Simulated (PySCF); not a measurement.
²⁹Si chemical shifts

Gas phase, fast rotation and ring inversion assumed for equivalent nuclei, relativity neglected, a single conformation. PBE0/pcSseg-1 with gauge-including orbitals; coordinates at the GFN2-xTB level; PySCF.

Shieldings were converted by a linear fit to measured shifts: ²⁹Si: δ = 279.94 − 0.822σ (rms 8.9 ppm, 72 shifts, 25.8 ppm with the 6 outliers that the fit left out vs TMS, solution or neat liquid). Occasional misses reach two or three times the rms, and more in compound classes unlike the fitted ones.

Problem. Give the ²⁹Si shifts of `CCO[Si@H](/C=C/[SiH3])NC`, `CC(C)O[SiH2]O[SiH2]F`, `[SiH3]CC1=CC2(CC2)C(Cl)=C1`, `C=C[SiH2][Si@@H]([SiH3])Cl`, `C=CC[Si@H](Cl)/N=C\C(Cl)Cl`, `CN[SiH2][SiH2]C(C)(C)C=O`, `N[Si@@H](CCC1CC1)O[SiH3]`, `C#Cc1ccc([SiH3])c2[nH]nnc12`.

Solution. 
```tsv
compound	environment	δ (ppm)
[CH3:1][CH2:2][O:3][Si@H:4](/[CH:5]=[CH:6]/[SiH3:7])[NH:8][CH3:9]	Si4: silicon bonded to C, N, O, H	-32.9
[CH3:1][CH2:2][O:3][Si@H:4](/[CH:5]=[CH:6]/[SiH3:7])[NH:8][CH3:9]	Si7: silicon bonded to C, 3 H	-65.9
[CH3:1][CH:2]([CH3:3])[O:4][SiH2:5][O:6][SiH2:7][F:8]	Si7: silicon bonded to F, O, 2 H	-36.2
[CH3:1][CH:2]([CH3:3])[O:4][SiH2:5][O:6][SiH2:7][F:8]	Si5: silicon bonded to 2 O, 2 H	-45.6
[SiH3]CC1=CC2(CC2)C(Cl)=C1	silicon bonded to C, 3 H	-62.2
[CH2:1]=[CH:2][SiH2:3][Si@@H:4]([SiH3:5])[Cl:6]	Si4: silicon bonded to Cl, 2 Si, H	-25.9
[CH2:1]=[CH:2][SiH2:3][Si@@H:4]([SiH3:5])[Cl:6]	Si3: silicon bonded to C, Si, 2 H	-64.2
[CH2:1]=[CH:2][SiH2:3][Si@@H:4]([SiH3:5])[Cl:6]	Si5: silicon bonded to Si, 3 H	-96.3
C=CC[Si@H](Cl)/N=C\C(Cl)Cl	silicon bonded to C, Cl, N, H	-24.3
[CH3:1][NH:2][SiH2:3][SiH2:4][C:5]([CH3:6])([CH3:7])[CH:8]=[O:9]	Si3: silicon bonded to N, Si, 2 H	-55.8
[CH3:1][NH:2][SiH2:3][SiH2:4][C:5]([CH3:6])([CH3:7])[CH:8]=[O:9]	Si4: silicon bonded to C, Si, 2 H	-57.3
[NH2:1][Si@@H:2]([CH2:3][CH2:4][CH:5]1[CH2:6][CH2:7]1)[O:8][SiH3:9]	Si2: silicon bonded to C, N, O, H	-28.9
[NH2:1][Si@@H:2]([CH2:3][CH2:4][CH:5]1[CH2:6][CH2:7]1)[O:8][SiH3:9]	Si9: silicon bonded to O, 3 H	-47.8
C#Cc1ccc([SiH3])c2[nH]nnc12	silicon bonded to C, 3 H	-74.6
```

Problem. Match the shifts -18.7, -56.7, -75.8 ppm to `[SiH3]Cc1ccncc1`, `C=Cn1cpc([SiH3])c1F`, `CN[Si@@H](N)SC(C)C`.

Solution. -18.7: CN[Si@@H](N)SC(C)C (silicon bonded to 2 N, S, H); -56.7: [SiH3]Cc1ccncc1 (silicon bonded to C, 3 H); -75.8: C=Cn1cpc([SiH3])c1F (silicon bonded to C, 3 H).

Run times: 11 timed runs behind this (PBE0/pcSseg-1 NMR shielding; inputs of 15 to 24 atoms) took 25 s to 2.9 min of wall time each (median 66 s), on one thread of various Arm Neoverse and Intel Xeon processors (where recorded). Some hosts were shared with other jobs.
